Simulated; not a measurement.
Reactions of C2H3ClIInO, SMILES `C=[C](I)[In]([OH])[Cl]`.

Isolated molecules relaxed with PBE0-D4/def2-TZVP; ΔE leaves out vibrations. CBS: MP2 limit from def2 TZ/QZ plus the TZ coupled-cluster correction, frozen cores. This one scheme is used for every species. Elements past krypton have def2 core potentials. For Br, I, In outer-core shells are correlated without core-valence functions, which leaves a few kJ/mol of doubt a bond. Scalar relativity is left out up to krypton. Each species was taken in one conformer, which may not be the lowest.

```tsv
reaction	CCSD/CBS(def2) (eV)
`C=[C](I)[In]([OH])[Cl]` + `CCCl` → `C[CH2][In]([OH])[Cl]` + `C=C(Cl)I`	0.29
`C=[C](I)[In]([OH])[Cl]` + CH₄ → `[CH3][In]([OH])[Cl]` + `C=CI`	0.11
`C=[C](I)[In]([OH])[Cl]` + CH₃SH → `[OH][In]([SH])[Cl]` + `C=C(C)I`	-1.27
`C=[C](I)[In]([OH])[Cl]` + HBr → `[OH][In]([Cl])[Br]` + `C=CI`	-1.36
`C=[C](I)[In]([OH])[Cl]` + `C=CN(C)C` → `C[N](C)[In]([OH])[Cl]` + `C=CC(=C)I`	-0.29
```

**Question.** Give the CCSD(T)/CBS values in the same order. (Best estimate.)

**Answer.** Computed: 0.28, 0.15, -1.24, -1.30, -0.29 eV.

Largest T1 diagnostic: 0.015, for `[OH][In]([SH])[Cl]`.

Wall times of runs on species here: PBE0-D4/def2-TZVP vibrational analysis (11 runs), 1.7 s to 3.3 min each. They ran on 2 to 4 threads of various AMD EPYC, Arm Neoverse and Intel Xeon processors (where recorded), plus one NVIDIA H100 GPU for one of the runs. Some shared hosts and GPUs; development build.
